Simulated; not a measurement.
Saddle point of CH12N2Si, closed shell (CH₆Si ([CH3][SiH3]) + NH₃ + NH₃ → CH₇NSi ([CH3][SiH2][NH2]) + NH₃ + H₂; bonds formed: Si1–N7, H2–H8, H6–N9; bonds broken: Si1–H2, H6–N7, H8–N9), PBE0-D4/def2-TZVP structure:

```json
{"atom": "Si1", "x (Å)": "-0.2776", "y (Å)": "0.2793", "z (Å)": "-1.1958"}
{"atom": "H2", "x (Å)": "-0.0822", "y (Å)": "-1.3522", "z (Å)": "-0.6098"}
{"atom": "H3", "x (Å)": "-0.6108", "y (Å)": "1.7384", "z (Å)": "-1.5837"}
{"atom": "H4", "x (Å)": "-0.5443", "y (Å)": "-0.3332", "z (Å)": "-2.5353"}
{"atom": "C5", "x (Å)": "1.5212", "y (Å)": "0.6528", "z (Å)": "-0.7156"}
{"atom": "H6", "x (Å)": "-0.7230", "y (Å)": "-0.1783", "z (Å)": "1.3164"}
{"atom": "N7", "x (Å)": "-1.5472", "y (Å)": "0.3354", "z (Å)": "0.1434"}
{"atom": "H8", "x (Å)": "0.2003", "y (Å)": "-1.3337", "z (Å)": "0.7127"}
{"atom": "N9", "x (Å)": "0.0619", "y (Å)": "-0.8986", "z (Å)": "1.7167"}
{"atom": "H10", "x (Å)": "1.5390", "y (Å)": "1.2600", "z (Å)": "0.1973"}
{"atom": "H11", "x (Å)": "1.9713", "y (Å)": "1.2749", "z (Å)": "-1.4939"}
{"atom": "H12", "x (Å)": "2.1413", "y (Å)": "-0.2339", "z (Å)": "-0.5657"}
{"atom": "H13", "x (Å)": "-2.0433", "y (Å)": "1.2197", "z (Å)": "0.1413"}
{"atom": "H14", "x (Å)": "-2.2278", "y (Å)": "-0.4095", "z (Å)": "0.0297"}
{"atom": "H15", "x (Å)": "0.9048", "y (Å)": "-0.4481", "z (Å)": "2.0537"}
{"atom": "H16", "x (Å)": "-0.2833", "y (Å)": "-1.5727", "z (Å)": "2.3888"}
```

Energies are electronic, without zero-point energy. Barriers and step energies count from the start structure reached by relaxing down the imaginary mode; all methods use the PBE0-D4 structures, on which another method's saddle can fall below an end. Basis: def2-TZVPP, with def2-QZVPP for the basis limit; cores frozen in the correlated methods. B3LYP uses VWN-RPA correlation. Extrapolation: Hartree–Fock as exp(−7.88 √X), correlation as X^−2.97.

| method | barrier (eV) | step energy (eV) |
| --- | --- | --- |
| SPW92 | 0.785 | -0.136 |
| PBE-D4 | 1.373 | -0.140 |
| BLYP-D4 | 1.636 | -0.178 |
| r2SCAN-D4 | 1.478 | -0.195 |
| B97M-V | ? | -0.135 |
| PBE0-D4 | 1.523 | -0.137 |
| B3LYP-D4 | 1.740 | -0.168 |
| r2SCAN0-D4 | 1.588 | -0.181 |
| BHLYP-D4 | 1.931 | -0.161 |
| CAM-B3LYP-D4 | ? | -0.168 |
| wB97X-V | 1.784 | -0.161 |
| wB97M-V | 1.753 | -0.170 |
| B2PLYP | ? | -0.171 |
| PBE-QIDH | 1.657 | -0.168 |
| RPA on PBE | 1.890 | -0.138 |
| HF | 2.630 | -0.114 |
| MP2 | 1.737 | -0.226 |
| CCSD | 1.954 | -0.141 |
| CCSD(T) | 1.823 | -0.158 |

Task: Fill in the withheld barriers. (An estimate is asked for; the value comes from the calculation.)

Result: Computed: B97M-V 1.624; CAM-B3LYP-D4 1.765; B2PLYP 1.836 eV. Each is the energy of the saddle less that of the start structure, by the same method.

For comparison, the barrier by CCSD(T) at an estimated basis limit (MP2 extrapolated from triple and quadruple zeta, plus CCSD(T) − MP2 in triple zeta) is 1.801 eV.

No T1 diagnostic of these runs exceeds 0.011.

Labels in which every atom is bracketed show which atoms are joined, not bond orders.

For scale, one of the runs: CCSD(T)/def2-TZVPP, 303 basis functions, launched by `dft run in.yaml --threads 8 --pin off --events-out ev --progress --plain --max-ram 19148MiB`. Hardware: 8 CPU threads of an Arm Neoverse V1, shared host. Wall time 2.6 min; peak host memory 11 GiB.
